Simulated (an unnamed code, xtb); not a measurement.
One start, two levels: C2H8Ge2 (intended: SMILES [GeH3]/[CH]=[CH]/[GeH3]), force-field geometry of the drawing.

```xyz
12

Ge    -0.4111     1.7146    -1.5307
C     -0.3521     0.0516    -0.5672
C      0.3488    -0.0525     0.5626
Ge     0.4106    -1.7140     1.5294
H      1.0259     2.1175    -1.9488
H     -1.2925     1.5471    -2.7946
H     -1.0126     2.8151    -0.6197
H     -0.8989    -0.8002    -0.9587
H      0.8951     0.8004     0.9528
H     -0.1578    -1.4990     2.9552
H      1.8803    -2.1964     1.6265
H     -0.4356    -2.7842     0.7932
```
Charge 0, spin multiplicity 1.

With GFN2-xTB (xtb 6.7.1) the first stationary point (first-order saddle, 93i cm⁻¹; Cs, probably held by the symmetry of the start) lies 3.97 kcal/mol below the start; after following the imaginary mode down by a further 0.66 kcal/mol, the intended bonds are there; point group C2h.

Q: What does PBE0/def2-TZVP, restricted in the unnamed code give from the same start?

A: The same connectivity: the first stationary point (first-order saddle, 115i cm⁻¹; Cs, probably held by the symmetry of the start) lies 0.93 kcal/mol below the start; after following the imaginary mode down by a further 1.08 kcal/mol, the intended bonds are there; point group C2h.
Bonds (Å): Ge1–C2 1.945, Ge1–H5 1.539, Ge1–H6 1.539, Ge1–H7 1.538, C2–C3 1.332, C2–H8 1.090, C3–Ge4 1.945, C3–H9 1.090, Ge4–H10 1.539, Ge4–H11 1.539, Ge4–H12 1.538; angles (°): C2–Ge1–H5 110.5, C2–Ge1–H6 110.5, C2–Ge1–H7 108.5, H5–Ge1–H6 108.0, H5–Ge1–H7 109.7, H6–Ge1–H7 109.7, Ge1–C2–C3 123.4, Ge1–C2–H8 117.3, C3–C2–H8 119.3, C2–C3–Ge4 123.4, C2–C3–H9 119.3, Ge4–C3–H9 117.3, C3–Ge4–H10 110.5, C3–Ge4–H11 110.5 (the first ones only).  Bonds are judged by distance (1.2 times the sum of covalent radii, 1.32 for bridging hydrogen, 1.5 where pieces are held stiffly; atoms across a flat four-ring of two O, N, S or halogen bridges, and doubly bridged s-block atoms, are not joined).
